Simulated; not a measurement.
All-electron atom: Ac XXI in [Xe] 4f14 5d1.

Calculated with a radial shooting solver on a logarithmic mesh with Libxc functionals: scalar-relativistic Kohn-Sham, r2SCAN, spin-unpolarised, spherical densities, finite nucleus; meta-GGA in the generalised Kohn-Sham scheme; Fermi nuclear charge, rms radius 5.6697 fm.

Energy parts (hartree):
| part | energy |
|---|---|
| total | -25553.6816 |
| kinetic | 29655.5974 |
| electron-nucleus | -63229.0530 |
| Hartree | 8448.3649 |
| exchange-correlation | -428.5909 |

Orbitals (lengths in bohr, moments of r in powers of bohr; <r^-3> diverges for s and p1/2):
| orbital | occ. | eigenvalue (hartree) | <r^-3> | <r^2> |
|---|---|---|---|---|
| 1s | 2 | -3952.672 | - | 0.0002873 |
| 2s | 2 | -744.2403 | - | 0.004309 |
| 2p | 6 | -627.8074 | 41340 | 0.003790 |
| 3s | 2 | -197.9958 | - | 0.02754 |
| 3p | 6 | -165.2486 | 9933 | 0.02919 |
| 3d | 10 | -135.2872 | 1133 | 0.02428 |
| 4s | 2 | -61.11674 | - | 0.1278 |
| 4p | 6 | -50.32330 | 2580 | 0.1474 |
| 4d | 10 | -38.89597 | 268.0 | 0.1609 |
| 4f | 14 | -26.63343 | 59.36 | 0.1615 |
| 5s | 2 | -24.32854 | - | 0.5198 |
| 5p | 6 | -20.75015 | 685.5 | 0.6222 |
| 5d | 1 | -16.65496 | 67.43 | 0.7629 |

The highest occupied level is 5d at -453.20 eV. The density falls to 0.001 e/bohr^3 at r = 1.74 bohr. The electron density at the nucleus is 5.307e+06 e/bohr^3 (large components only).

Run time: the run behind this took 0.12 s (wall time) on one thread (processor not recorded).
